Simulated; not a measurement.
Rn II, 85 electrons, occupied as [Xe] 4f13 5d10 6s2 6p6 (not the ground configuration).

Method: Dirac Kohn-Sham, PBEsol, spin-unpolarised, spherical densities, finite nucleus; open shells fill j = l - 1/2 first; Fermi nuclear charge, rms radius 5.6915 fm; computed with a radial shooting solver on a logarithmic mesh with Libxc functionals.

Energy parts (eV):
part                       energy
total                  -642121.08
kinetic                 760663.02
electron-nucleus      -1633763.13
Hartree                 242311.09
exchange-correlation    -11332.05

Orbitals (lengths in bohr, moments of r in powers of bohr):
| orbital | occ. | eigenvalue (eV) | <r^4> |
|---|---|---|---|
| 1s1/2 | 2 | -98355.43 | 2.790e-07 |
| 2s1/2 | 2 | -17923.51 | 0.00003913 |
| 2p1/2 | 2 | -17256.91 | 0.00002277 |
| 2p3/2 | 4 | -14508.31 | 0.00003894 |
| 3s1/2 | 2 | -4423.544 | 0.001401 |
| 3p1/2 | 2 | -4118.718 | 0.001202 |
| 3p3/2 | 4 | -3497.117 | 0.001780 |
| 3d3/2 | 4 | -2998.080 | 0.001150 |
| 3d5/2 | 6 | -2867.929 | 0.001290 |
| 4s1/2 | 2 | -1078.159 | 0.02939 |
| 4p1/2 | 2 | -943.4089 | 0.03043 |
| 4p3/2 | 4 | -785.8146 | 0.04383 |
| 4d3/2 | 4 | -566.7253 | 0.04805 |
| 4d5/2 | 6 | -537.2153 | 0.05334 |
| 4f5/2 | 6 | -251.5927 | 0.06519 |
| 4f7/2 | 7 | -244.3697 | 0.06870 |
| 5s1/2 | 2 | -221.3877 | 0.5922 |
| 5p1/2 | 2 | -171.7200 | 0.7450 |
| 5p3/2 | 4 | -137.5325 | 1.099 |
| 5d3/2 | 4 | -65.3589 | 2.243 |
| 5d5/2 | 6 | -60.5546 | 2.549 |
| 6s1/2 | 2 | -33.0762 | 18.64 |
| 6p1/2 | 2 | -20.6227 | 35.29 |
| 6p3/2 | 4 | -16.1653 | 58.27 |

The highest occupied level is 6p3/2 at -16.165 eV. The density falls to 0.001 e/bohr^3 at r = 4.22 bohr. The electron density at the nucleus is 3.755e+06 e/bohr^3. Summed over all electrons, <r^2> = 66.06 bohr^2, which gives a Langevin (diamagnetic) susceptibility term of -52.3 x 10^-6 cm^3/mol.

Cost: the run behind this took 0.18 s of wall time on one thread (processor not recorded).
